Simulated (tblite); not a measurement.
C₇H₁₂O₂S.
Numbering: `[CH3:1][CH2:2][C@@H:3]1[CH2:4][C@@H:5]2[O:6][C@H:7]1[O:8][CH2:9][S:10]2` (hydrogens: H11, H12, H13 on C1; H14, H15 on C2; H16 on C3; H17, H18 on C4; H19 on C5; H20 on C7; H21, H22 on C9)

Structure used (GFN2-xTB), in Å, numbered top down from 1:
```
atom  x, y, z in Å
C1     2.8001    0.1732   -0.3011
C2     1.5176    0.1959   -1.1252
C3     0.2757    0.3191   -0.2421
C4    -0.0053   -0.9502    0.5821
C5    -1.3628   -1.4236    0.0418
O6    -1.4776   -0.8753   -1.2354
C7    -1.0097    0.4411   -1.0958
O8    -1.9950    1.2676   -0.5239
C9    -2.3350    0.9720    0.7921
S10   -2.7565   -0.7942    1.0681
H11    2.8788    1.0751    0.3021
H12    2.8259   -0.6854    0.3654
H13    3.6665    0.1222   -0.9553
H14    1.5485    1.0483   -1.8076
H15    1.4413   -0.7118   -1.7279
H16    0.3808    1.2073    0.3861
H17    0.7449   -1.7161    0.3880
H18   -0.0476   -0.7674    1.6541
H19   -1.4897   -2.5032   -0.0150
H20   -0.8469    0.8502   -2.0957
H21   -3.2307    1.5462    1.0272
H22   -1.5338    1.2285    1.4964
```

Computed with GFN2-xTB (tblite): harmonic, unscaled wavenumbers at the GFN2-xTB geometry, gas phase. The method is semi-empirical: single wavenumbers can be off by several per cent or more. One conformer, not necessarily the lowest.

Harmonic wavenumbers (cm⁻¹): 84.3, 110.1, 173.7, 207.4, 242.5, 280.6, 321.1, 362.6, 405.6, 418.8, 499.7, 600.7, 651.3, 698.5, 721.0, 798.6, 825.9, 888.1, 925.3, 944.5, 956.4, 962.3, 987.0, 1002.8, 1023.0, 1038.1, 1088.5, 1095.4, 1104.1, 1136.2, 1179.3, 1194.5, 1196.0, 1208.2, 1224.6, 1246.1, 1253.2, 1255.1, 1278.5, 1300.8, 1324.0, 1353.6, 1419.0, 1438.3, 1470.6, 1494.4, 1503.0, 1503.5, 2881.3, 2958.4, 2974.8, 2983.0, 2987.8, 2998.7, 3006.1, 3008.0, 3018.2, 3034.7, 3041.3, 3048.6.

A = 2322, B = 825.7, C = 763.2 MHz; mass 160.056 u (most abundant isotopes); point group C1, symmetry number 1.

Q: What is the zero-point energy?

A: ½Σν̃ = 40169 cm⁻¹ = 480.53 kJ/mol.

Q: Entropy at 298.15 K, 1 bar (ideal gas, RRHO, classical rotation)?

A: Translation 172.16, rotation 124.58, vibration 97.27: S = 394.0 J/(mol K).

Q: And Cp and H(298.15 K) − H(0)?

A: Cp = 161.68 J/(mol K), of which vibrations give 128.42 (their classical limit is 60 R = 498.9); H(298.15 K) − H(0) = 26.91 kJ/mol without the zero-point energy, 17.00 from vibrations.

Q: What must be added to the electronic energy to get the Gibbs energy at 298.15 K and 1 bar?

A: ZPE + [H(298.15 K) − H(0)] − T·S = 480.53 + 26.91 − 117.47 = 389.97 kJ/mol.

Q: Blend soft modes into free rotors: weight 1/[1 + (100 cm⁻¹/ν̃)⁴] for the oscillator and the rest for a rotor with moment μB/(μ + B), μ = h/(8π²ν), B = 10⁻⁴⁴ kg m². What vibrational entropy results?

A: 94.36 J/(mol K) in place of 97.27, which changes −T·S at 298.15 K by +0.87 kJ/mol.

Q: Which modes carry the vibrational entropy at 298.15 K?

A: 84.3 cm⁻¹: 15.85; 110.1 cm⁻¹: 13.67; 173.7 cm⁻¹: 10.02; 207.4 cm⁻¹: 8.65; 242.5 cm⁻¹: 7.47; 280.6 cm⁻¹: 6.40 J/(mol K); the other 54 give 35.22 together.

Q: How do the functions run with temperature in this model?

A: 
| T (K) | S (J/(mol K)) | Cp (J/(mol K)) | H − H(0) (kJ/mol) | G − H(0) (kJ/mol) | ln q(vib) |
| --- | --- | --- | --- | --- | --- |
| 100 | 280.3 | 67.6 | 4.66 | -23.37 | 0.79 |
| 200 | 340.4 | 111.3 | 13.58 | -54.51 | 2.69 |
| 300 | 395.0 | 162.7 | 27.21 | -91.29 | 4.88 |
| 500 | 502.5 | 262.4 | 70.17 | -181.10 | 9.81 |
| 800 | 648.6 | 357.1 | 164.48 | -354.37 | 17.64 |
| 1000 | 732.7 | 396.8 | 240.08 | -492.66 | 22.72 |

q(vib) and H(0) count from the zero-point level.

Hindered rotation and anharmonicity are outside this model. Other conformers, if any are populated, would add a mixing term that is left out. The structure is chiral; the term R ln 2 for an equal mix with its mirror image is left out.

Timing: the GFN2-xTB harmonic vibrations run behind this (22 atoms in its input) took 1 s of wall time on one thread of Arm Neoverse V1. The host was shared, so the time is rough.
